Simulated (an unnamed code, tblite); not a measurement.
Cost and result up the ladder for Ti(OEt)2(NMe2)2 (C8H22N2O2Ti) (35 atoms). Total charge 0; singlet. Geometry: r2SCAN-D4/def2-SVP.

```tsv
atom	x (Å)	y (Å)	z (Å)
Ti1	-0.005	-0.142	-0.250
O2	-1.291	0.743	0.651
C3	-1.663	1.881	1.373
C4	-0.482	2.528	2.081
H5	-2.141	2.611	0.689
H6	-2.438	1.593	2.113
H7	-0.803	3.416	2.648
H8	-0.017	1.817	2.785
H9	0.287	2.831	1.352
O10	-0.412	-0.429	-1.991
C11	-1.429	-0.540	-2.943
C12	-2.717	-1.071	-2.334
H13	-1.612	0.449	-3.410
H14	-1.088	-1.212	-3.755
H15	-3.515	-1.147	-3.090
H16	-2.552	-2.071	-1.901
H17	-3.061	-0.403	-1.527
N18	0.304	-1.768	0.672
C19	-0.115	-2.093	2.012
C20	0.982	-2.844	-0.012
H21	-0.781	-2.982	2.031
H22	-0.665	-1.250	2.457
H23	0.749	-2.326	2.670
H24	1.240	-2.547	-1.041
H25	1.923	-3.131	0.503
H26	0.352	-3.757	-0.074
N27	1.630	0.830	-0.177
C28	1.847	1.884	-1.140
C29	2.709	0.679	0.765
H30	1.948	2.880	-0.656
H31	1.008	1.940	-1.854
H32	2.771	1.717	-1.733
H33	2.507	-0.157	1.451
H34	3.676	0.477	0.255
H35	2.858	1.596	1.377
```

The unnamed code on 4 threads of AMD EPYC 7B13 on a shared host; xTB runs through tblite. Times are rough, summed over both states, and most runs start from the orbitals of an earlier one. PBE0-D4/def2-SVP serves as the yardstick here, not as an exact answer. The other state is a triplet.

The xTB rows come from tblite.

xTB has no spin-polarisation term.

```tsv
level	functions	wall time	vertical triplet (eV)	difference from PBE0-D4/def2-SVP (eV)
GFN2-xTB	79	-	3.07	-0.15
GFN1-xTB	101	-	2.26	-0.95
PBE-D4/def2-SVP	309	22 s	3.40	0.19
PBE0-D4/def2-SVP	309	53 s	3.21	0.00
```
